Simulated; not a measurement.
Compare A (`CO[SiH](F)S`) with its isomer B (`OC(F)([SiH3])S`).

Calculated with an electronic-structure code (gas phase, PBE0-D4/def2-TZVP geometries, no zero-point term in ΔE). CBS: MP2 limit from def2 TZ/QZ plus the TZ coupled-cluster correction, frozen cores. DFT in def2-TZVPP. B3LYP here is the variant with VWN-RPA as its local correlation; programs differ in this. Each species was taken in one conformer, which may not be the lowest.

A:

Z-matrix (Å, degrees):
```
C
O 1 1.415
H 1 1.094 2 111.2
H 1 1.090 2 107.9 3 119.4
H 1 1.095 2 111.2 3 -121.6
Si 2 1.623 1 124.4 3 59.9
S 6 2.109 2 108.5 1 -172.8
F 6 1.597 2 107.9 1 -51.2
H 6 1.477 2 113.7 1 66.3
H 7 1.345 6 92.9 2 42.9
```

B:

Z-matrix (Å, degrees):
```
C
F 1 1.389
Si 1 1.916 2 109.3
O 1 1.366 2 110.0 3 -120.7
S 1 1.835 2 107.6 3 121.0
H 3 1.483 1 106.8 2 60.2
H 3 1.481 1 108.2 2 179.6
H 3 1.484 1 109.5 2 -59.4
H 4 0.967 1 109.1 2 -66.0
H 5 1.342 1 95.5 2 -43.2
```

(1) Which is lower in electronic energy at CCSD(T)/CBS, and by how much? (Estimate.)

(2) Give E(B) − E(A) in kcal/mol with ωB97M-V, MP2/def2-TZVPP, PBE-D4, B3LYP, B2PLYP, r2SCAN-D4, PBE0-D4. (An estimate is asked.)

Largest T1 diagnostic: 0.013.

## Answers

(1) The calculation gave: A, by 99.6 kcal/mol.

(2) The calculation gave: ωB97M-V 97.0, MP2/def2-TZVPP 102.0, PBE-D4 90.2, B3LYP 97.6, B2PLYP 99.6, r2SCAN-D4 96.7, PBE0-D4 94.6. None reverses the order clearly.

The D4 term adds −0.7 kcal/mol with B3LYP and −0.3 kcal/mol with PBE0; it sums over pairs of atoms, weighted by their polarisabilities, and B3LYP, whose exchange is more repulsive, gets the larger term. From PBE to PBE0 (25 % exact exchange), in def2-TZVPP and without D4, E(B) − E(A) moves by +4.4 kcal/mol.

Wall times of runs on species here (10 atoms): PBE-D4/def2-TZVPP single point (2 runs), 2 to 2.8 s each; PBE0-D4/def2-TZVPP single point (2 runs), 2.5 to 3.2 s each; B97M-V/def2-TZVPP single point, 8 s; wB97M-V/def2-TZVPP single point (2 runs), 9.5 to 11 s each; CCSD(T)/def2-TZVPP single point (2 runs), 95 s to 2 min each; PBE0-D4/def2-TZVP vibrational analysis, 2.4 min. They ran on 4 threads of Arm Neoverse V2 or Intel Xeon at 2.8 GHz. The hosts were shared, and the program was a development build.
